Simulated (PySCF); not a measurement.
An unknown gives this computed stick spectrum. Level of theory: TDDFT B3LYP/def2-SVPD, vertical, gas phase, core orbitals frozen in the response (PySCF 2.14.0, density-fitted response routines). Geometries: GFN2-xTB, one conformer each.

```tsv
state	E (eV)	λ (nm)	f
S1	5.21	238.1	0.010
S2	5.93	208.9	0.032
S3	6.23	198.9	0.014
S4	6.45	192.3	0.027
S5	6.67	185.8	0.0026
S6	6.89	179.8	0.015
S7	7.02	176.7	0.032
S8	7.02	176.5	0.0007
```

Triplets computed (Tamm–Dancoff): 5.00, 5.71, 6.05 eV.

Orbital energies (eV): HOMO-3 -10.22, HOMO-2 -9.81, HOMO-1 -9.77, HOMO -6.64, LUMO -0.41, LUMO+1 0.14, LUMO+2 0.52.

Problem. Which structure fits? All have the formula C2H8F3NSi2.
A. `N[SiH2]C[SiH2]C(F)(F)F`
B. `CN[SiH2][SiH2]C(F)(F)F`
C. `CN([SiH3])C[Si](F)(F)F`

Solution. C. Its S1 lies at 5.21 eV; the nearest of the others has S1 at 4.79 eV. S1 is HOMO→LUMO (97%). Löwdin shares by element: HOMO nitrogen 53%, carbon 17%, silicon 8% or more (atoms not listed hold the other 23%); LUMO silicon 36%, carbon 19% (atoms not listed hold the other 45%). At the same level the other candidates give, for their lowest levels:
- `N[SiH2]C[SiH2]C(F)(F)F`: 6.13 eV (f 0.012); 6.59 eV (f 0.020); 7.13 eV (f 0.012); 7.34 eV (f 0.012); 7.50 eV (f 0.010); T1 5.86 eV; HOMO -7.40, LUMO -0.29 eV
- `CN[SiH2][SiH2]C(F)(F)F`: 4.79 eV (f 0.001); 5.69 eV (f 0.008); 6.19 eV (f 0.007); 6.50 eV (f 0.003); 6.64 eV (f 0.019); T1 4.59 eV; HOMO -6.91, LUMO -1.08 eV

Shape of the structure used: `[CH3:1][N:2]([SiH3:3])[CH2:4][Si:5]([F:6])([F:7])[F:8]`: C1–N2–C4–Si5 63°, N2–C4–Si5–F6 157°.

Timing: 3 timed runs behind this (TDDFT B3LYP/def2-SVPD; inputs of 16 atoms) took 90 to 98 s of wall time each, on one thread of Arm Neoverse N1. The hosts were shared with other jobs, which can slow a run.
